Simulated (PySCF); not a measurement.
CH$_{3}$O (SMILES [CH2]O), doublet, at a GFN2-xTB geometry.

PySCF was given this input:
```python
from pyscf import gto, scf, dft

mol = gto.Mole()
mol.atom = '''
    C    -0.634119    0.245346    0.097239
    O     0.590776   -0.335222   -0.063726
    H    -1.457005   -0.424712   -0.044856
    H    -0.748046    1.304954   -0.034532
    H     1.283558    0.329461    0.005765
'''
mol.basis = '6-31g*'
mol.charge = 0
mol.spin = 1
mol.verbose = 5
mol.build()

mf = dft.UKS(mol)
mf.xc = 'pbe'
mf.kernel()
```

What does this run give for the number of basis functions, dipole moment, total energy, nuclear repulsion energy, HOMO energy, <S^2>?


```yaml
number_of_basis_functions: 34
dipole_moment: 1.54 D
total_energy: -114.909339 Ha
nuclear_repulsion_energy: 35.3489 Eh
HOMO energy: -3.13 eV
"<S^2>": 0.752
```

These values belong to the state on which the SCF converged, which isn't shown to be the lowest.
